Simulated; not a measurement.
Molecule: AsH, net charge 0, triplet state. SMILES: [AsH]
Coordinates optimised at B3LYP-D3(BJ)/def2-TZVP:
```xyz
2

As     0.0000     0.0000    -0.0452
H      0.0000     0.0000     1.4904
```
Charge 0, spin multiplicity 3.

Wanted: vertical electron affinity (to the doublet state of charge -1; a negative value means that the extra electron is unbound and the number depends on the basis; each state is the SCF solution reached for its spin), in eV. Frozen core in correlated methods unless marked; unrestricted references for open shells; no spin-orbit coupling. The frozen core is the preceding noble-gas configuration, with the filled d and f shells of earlier blocks. Non-relativistic. Anions need diffuse functions: plain sets have none, and the def2-D sets add few, on some elements no p functions. CBS marks a two-point X^-3 extrapolation of the correlation energy; Hartree-Fock from the larger set.

```tsv
level	program	vertical electron affinity (eV)
HF/def2-TZVPPD	unnamed code	-0.39
SVWN5/def2-TZVPD	unnamed code	0.90
PBE0/def2-TZVPD	unnamed code	0.65
wB97M-V/def2-TZVPD	unnamed code	0.64
RI-MP2/def2-TZVPPD	unnamed code	0.44
RI-MP2/def2-QZVPPD	unnamed code	0.79
```

### Question
Estimate the value at CCSD(T)/CBS(aug-cc-pVTZ,aug-cc-pVQZ) as computed with an electronic-structure code.

### Answer
1.05 eV
